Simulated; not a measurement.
The numbers below are computed, except where a source is named.
Correlation energies from several functionals, in hartree. Species: Ga2+ [Ar] 3d10 4s1; Ra [Rn] 7s2; Hg2+ [Xe] 4f14 5d10; Th4+ [Rn]; Sb4+ [Kr] 4d10 5s1. Code: a radial shooting solver on a logarithmic mesh with Libxc functionals. Model: non-relativistic Kohn-Sham, r2SCAN, spin-polarised, spherical densities, point nucleus; meta-GGA in the generalised Kohn-Sham scheme. Every spin shell is full or empty, so the densities are truly spherical. Functionals are evaluated on that one density, not self-consistently.

| functional | Ga2+ | Ra | Hg2+ | Th4+ | Sb4+ |
|---|---|---|---|---|---|
| PW92 | -2.6629 | -9.1811 | -8.2446 | -9.2446 | -4.6719 |
| PZ | -2.6581 | -9.1923 | -8.2510 | -9.2562 | -4.6699 |
| Chachiyo | -2.6232 | -9.0838 | -8.1552 | -9.1496 | -4.6129 |
| LYP | -1.4186 | -4.7539 | -4.2866 | -4.7574 | -2.4518 |
| P86 | -1.5918 | -6.1091 | -5.4520 | -6.1325 | -2.9341 |
| AM05 | -2.4565 | -8.6609 | -7.7733 | -8.7294 | -4.3583 |
| TPSS | -1.4067 | -5.4267 | -4.8590 | -5.4537 | -2.5940 |
| revTPSS | -1.4270 | -5.4745 | -4.8975 | -5.4956 | -2.6209 |
| SCAN | -1.4126 | -5.4623 | -4.8749 | -5.4735 | -2.5725 |
| r2SCAN | -1.4206 | -5.4825 | -4.8878 | -5.4946 | -2.5861 |
| B95 | -1.6891 | -6.7565 | -6.0286 | -6.8357 | -3.1870 |
| Tao-Mo | -1.3412 | -5.3088 | -4.7536 | -5.3402 | -2.5078 |

Time and hardware: 5 timed runs behind this took 0.26 to 0.44 s of wall time each (median 0.36 s), on one thread (processor not recorded).
